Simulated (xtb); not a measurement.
xtb input (GFN2-xTB):

```bash
xtb mol.xyz --gfn 2 --sp --chrg 0 --uhf 2
```
mol.xyz:
```
14

C     -3.17117838    -0.89947288     0.73249435
C     -2.34127852    -0.37361522    -0.16080218
C     -1.22137835     0.54242604     0.17791778
Se     0.51151061    -0.39870466    -0.09702058
C      1.60360822     1.14547987    -0.34496987
C      2.89298338     1.20188952    -0.03677966
H     -3.08065457    -0.67580917     1.78934274
H     -3.96902766    -1.56872824     0.43891876
H     -2.44718493    -0.62815570    -1.21082661
H     -1.26793147     0.87972314     1.21070868
H     -1.19154002     1.40517254    -0.48758708
H      1.10114812     1.97958641    -0.82258515
H      3.40855784     0.38270519     0.44865183
H      3.47873368     2.08122027    -0.27508632
```

End of the output:

```
         :::::::::::::::::::::::::::::::::::::::::::::::::::::
         ::                     SUMMARY                     ::
         :::::::::::::::::::::::::::::::::::::::::::::::::::::
         :: total energy             -17.735474328410 Eh    ::
         :: gradient norm              0.129225804866 Eh/a0 ::
         :: HOMO-LUMO gap              0.456155291798 eV    ::
         ::.................................................::
         :: SCC energy               -18.003656842189 Eh    ::
         :: -> isotropic ES            0.003965370756 Eh    ::
         :: -> anisotropic ES          0.003464226251 Eh    ::
         :: -> anisotropic XC          0.013366816689 Eh    ::
         :: -> dispersion             -0.009137818379 Eh    ::
         :: repulsion energy           0.268182513779 Eh    ::
         :: add. restraining           0.000000000000 Eh    ::
         :: total charge               0.000000000000 e     ::
         :::::::::::::::::::::::::::::::::::::::::::::::::::::

           -------------------------------------------------
          |                Property Printout                |
           -------------------------------------------------

    * Orbital Energies and Occupations

         #    Occupation            Energy/Eh            Energy/eV
      -------------------------------------------------------------
         1        2.0000           -0.7597867             -20.6748
       ...           ...                  ...                  ...
         6        2.0000           -0.5411179             -14.7246
         7        2.0000           -0.5108515             -13.9010
         8        2.0000           -0.5093142             -13.8591
         9        2.0000           -0.4837511             -13.1635
        10        2.0000           -0.4782124             -13.0128
        11        2.0000           -0.4701578             -12.7936
        12        2.0000           -0.4473879             -12.1740
        13        2.0000           -0.4371806             -11.8963
        14        2.0000           -0.4331401             -11.7863
        15        2.0000           -0.4267410             -11.6122
        16        1.9924           -0.3925222             -10.6811
        17        1.0076           -0.3832643             -10.4292
        18        0.9999           -0.2342053              -6.3731 (HOMO)
        19        0.0001           -0.2174419              -5.9169 (LUMO)
        20                         -0.1928138              -5.2467
        21                         -0.1449003              -3.9429
        22                          0.0229993               0.6258
        23                          0.0436180               1.1869
        24                          0.0768534               2.0913
        25                          0.1260196               3.4292
        26                          0.1341162               3.6495
        27                          0.1473141               4.0086
        28                          0.1786321               4.8608
        29                          0.1952576               5.3132
       ...                                ...                  ...
        37                          0.7023306              19.1114
      -------------------------------------------------------------
                  HL-Gap            0.0167634 Eh            0.4562 eV
             Fermi-level           -0.3068584 Eh           -8.3500 eV

     #   Z          covCN         q      C6AA      α(0)
     1   6 C        2.836    -0.105    30.633     9.070
     2   6 C        2.931    -0.044    29.097     8.846
     3   6 C        3.793    -0.062    21.700     6.634
     4  34 Se       2.022     0.029   234.761    26.698
     5   6 C        2.879    -0.041    29.012     8.830
     6   6 C        2.872    -0.095    30.387     9.036
     7   1 H        0.925     0.023     2.688     2.564
     8   1 H        0.925     0.026     2.643     2.543
     9   1 H        0.925     0.023     2.691     2.566
    10   1 H        0.925     0.055     2.256     2.349
    11   1 H        0.925     0.052     2.297     2.370
    12   1 H        0.925     0.044     2.400     2.422
    13   1 H        0.925     0.048     2.342     2.393
    14   1 H        0.925     0.047     2.356     2.400

 Mol. C6AA /au·bohr⁶  :       2944.047554
 Mol. C8AA /au·bohr⁸  :      99052.000248
 Mol. α(0) /au        :         88.721102

Wiberg/Mayer (AO) data.
largest (>0.10) Wiberg bond orders for each atom

 ---------------------------------------------------------------------------
     #   Z sym  total        # sym  WBO       # sym  WBO       # sym  WBO
 ---------------------------------------------------------------------------
     1   6 C    3.876 --     2 C    1.809     8 H    0.978     7 H    0.977
     2   6 C    3.951 --     1 C    1.809     3 C    1.097     9 H    0.964
     3   6 C    3.967 --     2 C    1.097    10 H    0.944    11 H    0.943
                             4 Se   0.814
     4  34 Se   2.595 --     5 C    1.288     3 C    0.814     6 C    0.250
     5   6 C    3.852 --     6 C    1.516     4 Se   1.288    12 H    0.946
     6   6 C    3.759 --     5 C    1.516    13 H    0.970    14 H    0.967
                             4 Se   0.250
     7   1 H    0.999 --     1 C    0.977
     8   1 H    0.999 --     1 C    0.978
     9   1 H    0.999 --     2 C    0.964
    10   1 H    0.996 --     3 C    0.944
    11   1 H    0.997 --     3 C    0.943
    12   1 H    0.997 --     5 C    0.946
Note: The following floating-point exceptions are signalling: IEEE_UNDERFLOW_FLAG IEEE_DENORMAL
normal termination of xtb
    13   1 H    0.997 --     6 C    0.970
    14   1 H    0.997 --     6 C    0.967
 ---------------------------------------------------------------------------

Topologies differ in total number of bonds
Writing topology from bond orders to xtbtopo.mol

molecular dipole:
                 x           y           z       tot (Debye)
 q only:        0.378       0.299      -0.050
   full:        0.091       0.611      -0.046       1.573
molecular quadrupole (traceless):
                xx          xy          yy          xz          yz          zz
 q only:       -1.500      -0.599       1.102       0.542      -0.071       0.397
  q+dip:       -2.640       1.167       1.094       0.810      -0.982       1.546
   full:       -2.787       0.436       0.784       0.720      -0.743       2.003

           -------------------------------------------------
          | TOTAL ENERGY              -17.735474328410 Eh   |
          | GRADIENT NORM               0.129225804866 Eh/α |
          | HOMO-LUMO GAP               0.456155291798 eV   |
           -------------------------------------------------

------------------------------------------------------------------------
------------------------------------------------------------------------
 total:
 SCF:
```
